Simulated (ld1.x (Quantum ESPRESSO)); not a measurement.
LDA (PZ) TM dataset for francium (Fr), scalar-relativistic all-electron reference.

Fr (Z = 87), norm-conserving Troullier–Martins (Kleinman–Bylander form), made with ld1.x (Quantum ESPRESSO) 7.5 (LDA (PZ), scalar-relativistic). Core [Rn], reference 6d0 7s0.5 7p0 (charge +0.5). Waves: 7p (bound, empty): rc 3.60 bohr; 6d (bound, empty): rc 3.85 bohr; 7s (bound): rc 3.70 bohr. Local part: the s channel. Core correction: a·sin(br)/r model core inside 2.50 bohr.

- Cutoffs needed: 6 Ry and 6 Ry (the cutoffs (Ry, on a coarse ladder) from which the occupation-weighted sum of valence levels, in a spherical-Bessel basis at the reference potential, stays within 10 and 1 mRy of its value at 400 Ry) The cutoffs count occupied waves only; the empty 7p level needs 21 Ry at the loose tolerance.
- Ghost test: ghost state, extra bound levels that the all-electron valence spectrum of the same l lacks: p at -18.8 eV; a true bound ghost makes a file unfit for plane-wave use (spherical-Bessel basis up to 400 Ry, 20 bohr box)
- Largest excitation error: -6.0 meV (all-electron minus pseudo) for 6d1 7s0 7p0, out of 4 test configurations

Run time: the calculation behind this took 2.1 s (wall time) on one thread (processor not recorded).
